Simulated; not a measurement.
The numbers below are computed, except where a source is named.
Species: Cu3+. Configuration: [Ar] 3d8 (the NIST ground configuration). Code: a radial shooting solver on a logarithmic mesh with Libxc functionals. Model: scalar-relativistic Kohn-Sham, B86b exchange with PBE correlation, spin-polarised, spherical densities, finite nucleus; open shells are filled with parallel spins first; Fermi nuclear charge, rms radius 3.8823 fm.

Local quantities along the radius. ELF = 1/(1 + alpha^2) is the electron localisation function; alpha = (tau - tau_W)/tau_unif compares the Pauli kinetic energy density with that of the uniform gas (summed over spins); -r V(r) is the screened charge that the Kohn-Sham potential of spin up presents (atomic units). tau is taken from the large components.

r (bohr)    ELF    alpha  -r V(r)
0.003791  1.000  0.01870    28.62
0.004343  1.000  0.01938    28.56
0.004936  1.000  0.02018    28.49
0.00561   1.000  0.02118    28.41
0.006428  0.999  0.02251    28.32
0.007306  0.999  0.02406    28.23
0.00837   0.999  0.02613    28.11
0.009513  0.999  0.02858    27.98
0.01081   0.999  0.03168    27.83
0.01239   0.999  0.03593    27.66
0.01408   0.998  0.04115    27.48
0.016     0.998  0.04803    27.27
0.01833   0.997  0.05794    27.02
0.02083   0.995  0.07084    26.76
0.02387   0.992  0.09030    26.45
0.02713   0.987   0.1169    26.13
0.03083   0.976   0.1561    25.77
0.03533   0.954   0.2197    25.35
0.04015   0.911   0.3124    24.91
0.046     0.822   0.4653    24.41
0.05228   0.683   0.6814    23.89
0.05942   0.513   0.9748    23.32
0.06808   0.364    1.323    22.66
0.07737   0.293    1.553    21.99
0.08794   0.294    1.551    21.28
0.1007    0.370    1.305    20.50
0.1145    0.500    1.000    19.73
0.1312    0.649   0.7359    18.86
0.1491    0.750   0.5779    17.99
0.1695    0.802   0.4974    17.08
0.1942    0.808   0.4876    16.08
0.2207    0.758   0.5650    15.12
0.2508    0.621   0.7810    14.13
0.2873    0.390    1.251    13.06
0.3266    0.232    1.819    12.03
0.3741    0.208    1.953    10.95
0.4252    0.315    1.475    10.02
0.4833    0.513   0.9742    9.086
0.5537    0.684   0.6797    8.103
0.6293    0.759   0.5634    7.223
0.721     0.777   0.5360    6.372
0.8195    0.753   0.5734    5.681
0.9314    0.689   0.6720    5.108
1.067     0.573   0.8641    4.625
1.213     0.424    1.165    4.274
1.378     0.270    1.643    4.006
1.579     0.144    2.441    3.793
1.795     0.071    3.620    3.649
2.056     0.030    5.652    3.540
2.337     0.012    8.979    3.464
2.656     0.004    15.26    3.393
3.043     0.001    29.73    3.314
3.459     0.000    62.90    3.239
3.931     0.000    153.1    3.172
4.504     0.000    469.5    3.114

On this mesh the ELF has minima near r = 0.077, 0.37 bohr, which separate the shells, and maxima near 0.19 (0.81), 0.72 (0.78).

Self-consistent cycle (total energy in hartree, residual of the potential): 1: -1646.024735, 8e+00; 2: -1650.953542, 4e+00; 3: -1652.606912, 6e-01; 4: -1652.612274, 8e-01; 5: -1652.707422, 8e-02; 6: -1652.708777, 2e-02; 7: -1652.708853, 1e-02; 8: -1652.708870, 1e-03; 9: -1652.708870, 7e-04; 10: -1652.708870, 4e-04; 11: -1652.708869, 4e-05; 12: -1652.708869, 8e-07; 13: -1652.708869, 9e-08; 14: -1652.708869, 4e-08; 15: -1652.708869, 3e-08; 16: -1652.708869, 1e-08; 17: -1652.708869, 3e-09.

The calculation behind this took 0.23 s on one thread (processor not recorded).
